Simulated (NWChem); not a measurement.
AlH$_{5}$S; SMILES of its parts S.[AlH3]

```xyz
7

Al     0.0202    -1.3781     0.0000
H      0.8064    -1.5461     1.3784
H      0.8064    -1.5461    -1.3784
H     -1.5670    -1.5628     0.0000
S      0.0819     1.2263     0.0000
H     -0.8093     1.4748     0.9827
H     -0.8093     1.4748    -0.9827
```
Atoms are numbered in this order, from 1.

Program: NWChem. Pople sets run with spherical d functions. Coordinates come from a B3LYP/6-31G* (spherical d) optimisation. Vertical excitations in the gas phase.

**Question.** Estimate the computed values for LDA (Slater exchange, VWN5)/6-31+G*, full TDDFT. Quantities: lowest excitation, singlet (eV); orbital gap (eV).

**Answer.** The lowest excitation, singlet (eV) is 4.89. The orbital gap (eV) is 4.86.
